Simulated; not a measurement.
Reactions of C₃H₇FGe (`C[CH](C)[Ge][F]`).

Computed with an electronic-structure code on PBE0-D4/def2-TZVP structures; ΔE is electronic, products minus reactants. CBS: MP2 limit from def2 TZ/QZ plus the TZ coupled-cluster correction, frozen cores. This one scheme is used for every species, atoms too. DFT in def2-TZVPP. No spin–orbit coupling; open shells (•) take unrestricted orbitals. Spin–orbit coupling would lower the free atoms: a little for C, F; clearly for Ge. Bonds to Ge, Se are less sure, by a few kJ/mol each and by 10 to 20 or more in all where they break to atoms, as the def2 sets lack core-valence functions. Scalar relativity is left out up to krypton. One conformer a species, not always the lowest.

```tsv
reaction	MP2/CBS(def2) (kJ/mol)	PBE-D4 (kJ/mol)	CCSD/CBS(def2) (kJ/mol)
`C[CH](C)[Ge][F]` → `F[C@H]1C[C@@H]1[GeH3]`	202	194	202
`C[CH](C)[Ge][F]` → 3 C• + F• + Ge• + 7 H•	4615	4636	4495
`C[CH](C)[Ge][F]` → `C[CH2][Ge][F]` + `[CH2]` (triplet)	449	439	423
`C[CH](C)[Ge][F]` + `OC[SeH]` → `C[Se]CO` + `C[CH2][Ge][F]`	-10	-10	-8
`C[CH](C)[Ge][F]` + `CC(C)(C)O` → `CC(C)(C)[O][Ge][F]` + `CCC`	-134	-133	-129
`C[CH](C)[Ge][F]` + `OB(S)Cl` → `CC(C)OB(S)Cl` + `[F][GeH]`	71	60	61
`C[CH](C)[Ge][F]` + H₂ → `C[CH2][Ge][F]` + CH₄	-64	-69	-73
`C[CH](C)[Ge][F]` + `CN[SiH2]N` → `CN[SiH2]NC` + `C[CH2][Ge][F]`	44	33	38
`C[CH](C)[Ge][F]` + H–F → `[F][Ge][F]` + `CCC`	-147	-158	-151
`C[CH](C)[Ge][F]` → `C/[C]([GeH3])=C\F`	164	153	160
```

Q: Give the CCSD(T)/CBS values in the same order. (Estimate.)

A: The calculation gave: 202, 4557, 435, -8, -131, 62, -68, 40, -148, 157 kJ/mol.

Largest T1 diagnostic: 0.015, for `[F][Ge][F]`.

Wall-clock times of runs on species here (2 to 16 atoms): PBE-D4/def2-TZVPP single point (19 runs), 0.1 to 4.4 s each on 2 to 4 threads, plus one NVIDIA H100 GPU for 2 of the runs; PBE0-D4/def2-TZVP vibrational analysis (13 runs), 0.15 s to 3.3 min each on 2 to 4 threads, plus one NVIDIA H100 GPU for one of the runs. They ran on various AMD EPYC, Arm Neoverse and Intel Xeon processors (where recorded). Some hosts and some GPUs were shared with other jobs. The program was a development build.
